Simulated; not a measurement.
## Ligand exchange: IBr + Sn(CH3)3Cl → ICl + Sn(CH3)3Br

Gas-phase species: IBr (iodine monobromide), singlet; Sn(CH3)3Cl (trimethyltin chloride), singlet; ICl (iodine monochloride), singlet; Sn(CH3)3Br (trimethyltin bromide), singlet. The partners trade Br for Cl: I–Br and Sn–Cl bonds give way to I–Cl and Sn–Br.

Shapes, held fixed at every level: PBE0-D4/def2-TZVP. Programs: an electronic-structure code. The zero-point and thermal change to 298 K, harmonic and unscaled (PBE0-D4/def2-TZVP), is 0.0 kJ/mol.

```tsv
level	kind	ΔH(298 K) (kJ/mol)	less CCSD(T)/def2-TZVPP
SPW92/def2-TZVPP	LDA	+18.8	-0.7
PBE-D4/def2-TZVPP	GGA	+20.1	+0.6
r2SCAN0-D4/def2-TZVPP	global hybrid	+21.3	+1.8
MP2/def2-TZVPP	perturbation theory	+19.6	+0.1
CCSD(T)/def2-SVP	coupled cluster or CI	+25.6	+6.1
CCSD/def2-SVP	coupled cluster or CI	+26.0	+6.5
CCSD/def2-TZVPP	coupled cluster or CI	+19.9	+0.4
CCSD(T)/def2-TZVPP	coupled cluster or CI	+19.5	0.0
```

The highest level, CCSD(T)/def2-TZVPP, gives ΔH(298 K) = +19.5 kJ/mol; the levels span +18.8 to +26.0. The column of differences is taken from that level and isn't an error. No measured value is set beside it here. For atoms past krypton def2 sets carry core potentials with scalar relativity. Relativity is left out for Br. Outer-core shells of Br, I, Sn are correlated, in sets that cover them unevenly.

Timing: 24 timed runs behind this (inputs of 2 to 14 atoms) took 0.3 s to 3 min of wall time each (median 6 s), on 2 to 4 threads of AMD EPYC 7R13 or Arm Neoverse V2, plus one NVIDIA H100 GPU for 12 of the runs. The hosts and some GPUs were shared with other jobs. The program was a development build.
